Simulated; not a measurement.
Reactions of `[SiH3][SiH2]Cl`.

Program: an electronic-structure code. Geometries: PBE0-D4/def2-TZVP. ΔE: electronic, gas phase. CCSD(T)/CBS is the MP2 limit (def2-TZVPP, def2-QZVPP) plus CCSD(T) − MP2 in def2-TZVPP, frozen cores. This one scheme is used for every species. For Br, Ge, Sc, Se outer-core shells are correlated without core-valence functions, which leaves a few kJ/mol of doubt a bond. Scalar relativity is left out up to krypton. One conformer a species, not always the lowest.

| reaction | CCSD(T)/CBS(def2) (kJ/mol) |
| --- | --- |
| `[SiH3][SiH2]Cl` + `C[NH][Al]([OH])[F]` → `CN[SiH2][SiH3]` + `[OH][Al]([F])[Cl]` | -16 |
| `[SiH3][SiH2]Cl` + `CC(=N)[SiH3]` → `C/C([SiH3])=N\[SiH3]` + `[SiH3]Cl` | ? |
| `[SiH3][SiH2]Cl` + HBr → `[SiH3][SiH2]Br` + HCl | -2 |
| `[SiH3][SiH2]Cl` + `COCCCF` → `CO[SiH]([SiH3])Cl` + `CCCF` | -173 |
| `[SiH3][SiH2]Cl` + `C=C[SiH2][S][GeH3]` → `[SiH3][SiH2][S][GeH3]` + `C=C[SiH2]Cl` | -2 |
| `[SiH3][SiH2]Cl` + `[OH][Al]([Cl])[Cl]` → `[SiH3][O][Al]([Cl])[Cl]` + `[SiH3]Cl` | ? |
| `[SiH3][SiH2]Cl` + `O[SiH]([AlH2])CF` → `FC[SiH]([SiH3])Cl` + `O[SiH2][AlH2]` | -7 |
| `[SiH3][SiH2]Cl` + `C[O][Sc]([OH])[Cl]` → `C[O][Sc]([Cl])[O][SiH3]` + `[SiH3]Cl` | -112 |
| `[SiH3][SiH2]Cl` + `O[SiH](F)[SiH3]` → `F[SiH]([SiH3])[SiH2]Cl` + `O[SiH3]` | ? |
| `[SiH3][SiH2]Cl` + `NB[SeH]` → `NB[Se][SiH3]` + `[SiH3]Cl` | -60 |

Fill in the missing values. (An estimate is asked.)

The calculation gave: `[SiH3][SiH2]Cl` + `CC(=N)[SiH3]` → `C/C([SiH3])=N\[SiH3]` + `[SiH3]Cl`: -24.4 kJ/mol; `[SiH3][SiH2]Cl` + `[OH][Al]([Cl])[Cl]` → `[SiH3][O][Al]([Cl])[Cl]` + `[SiH3]Cl`: -107.4 kJ/mol; `[SiH3][SiH2]Cl` + `O[SiH](F)[SiH3]` → `F[SiH]([SiH3])[SiH2]Cl` + `O[SiH3]`: +28.4 kJ/mol.

Largest T1 diagnostic: 0.015, for `C[O][Sc]([OH])[Cl]`.

Wall times of runs on species here (2 to 15 atoms): PBE0-D4/def2-TZVPP single point (28 runs), 0.2 to 13 s each on 2 to 8 threads, plus one NVIDIA H100 GPU for 2 of the runs; PBE0-D4/def2-TZVP vibrational analysis (21 runs), 1.5 s to 5 min each on 2 to 8 threads, plus one NVIDIA H100 GPU for 3 of the runs. They ran on various AMD EPYC, Arm Neoverse and Intel Xeon processors (where recorded). Some hosts and some GPUs were shared, and the program was a development build.
